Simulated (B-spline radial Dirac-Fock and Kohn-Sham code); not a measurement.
Method: relaxed Dirac-Fock hole states (ΔSCF) with Breit and QED corrections and a finite nucleus. Computed with a radial finite-basis atomic code. Free atoms and ions in their tabulated ground configurations, energies from the vacuum level.

Q: Order these levels by binding energy, lowest first.
A. U³⁺ 2s
B. Ra⁺ 2s
C. Fr⁴⁺ 2s
D. Ds⁵⁺ 2s
E. Ts 2p3/2
F. Pu⁶⁺ 2p3/2

A: F (18143.1 eV), C (18690.2 eV), B (19252.5 eV), A (21794.5 eV), E (30160.2 eV), D (36887.2 eV).
